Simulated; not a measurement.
The cluster B2C4 (the lowest singlet isomer of a short search), 6 atoms. Hardware: 4 threads of Arm Neoverse V2 on a shared host.

Correlated methods freeze 6 core orbitals.

Question: How many basis functions does each of these runs have, and roughly what does it cost? CCSD(T)/def2-TZVPP, charge 0 singlet, energy, from earlier orbitals; PBE0-D4/def2-TZVPD, charge -1 doublet, energy, from earlier orbitals; MP2/def2-TZVP, charge 0 singlet, energy, from earlier orbitals; PBE0-D4/def2-SVP, charge 0 singlet, energy with a search over starts; r2SCAN-D4/def2-TZVP, charge 1 doublet at the geometry of the charge 0 singlet, energy, from earlier orbitals; PBE0-D4/def2-TZVP, charge 0 singlet, energy, from earlier orbitals; HF/STO-3G, charge 0 singlet, energy; PBE-QIDH/def2-TZVP, charge 0 singlet, energy, from earlier orbitals; PBE0-D4/def2-TZVP, charge 1 doublet at the geometry of the charge 0 singlet, energy, from earlier orbitals; PBE0-D4/def2-SVP, charge -1 doublet at the geometry of the charge 0 singlet, energy with a search over starts; PBE0-D4/def2-TZVP, charge 0 triplet at the geometry of the charge 0 singlet, energy; r2SCAN-D4/def2-TZVP, charge 0 triplet at the geometry of the charge 0 singlet, energy, from earlier orbitals.

Answer: Other jobs shared the machine, so times can vary by a factor of up to 3. A dash marks memory too small to be measured apart from the calling script's.

```
                                                                                                          run  functions  fitting or Cholesky vectors  wall time  peak host memory (GiB)
                                                                          HF/STO-3G, charge 0 singlet, energy         30                          403      0.1 s                       –
                                         PBE0-D4/def2-SVP, charge 0 singlet, energy with a search over starts         84                          940     0.85 s                       –
                                           PBE0-D4/def2-TZVP, charge 0 singlet, energy, from earlier orbitals        186                         1058      1.2 s                       –
                                               MP2/def2-TZVP, charge 0 singlet, energy, from earlier orbitals        186                         1178      1.4 s                       –
                                          PBE-QIDH/def2-TZVP, charge 0 singlet, energy, from earlier orbitals        186                         1178      2.3 s                       –
   PBE0-D4/def2-TZVP, charge 1 doublet at the geometry of the charge 0 singlet, energy, from earlier orbitals        186                         1058        6 s                    0.58
                                         PBE0-D4/def2-TZVPD, charge -1 doublet, energy, from earlier orbitals        222                         1026        9 s                    0.71
                          PBE0-D4/def2-TZVP, charge 0 triplet at the geometry of the charge 0 singlet, energy        186                         1058        9 s                    0.59
 r2SCAN-D4/def2-TZVP, charge 0 triplet at the geometry of the charge 0 singlet, energy, from earlier orbitals        186                         1058       10 s                       –
PBE0-D4/def2-SVP, charge -1 doublet at the geometry of the charge 0 singlet, energy with a search over starts         84                          872       13 s                       –
                                          CCSD(T)/def2-TZVPP, charge 0 singlet, energy, from earlier orbitals        186                         1178       28 s                       2
 r2SCAN-D4/def2-TZVP, charge 1 doublet at the geometry of the charge 0 singlet, energy, from earlier orbitals        186                         1058       33 s                       –
```
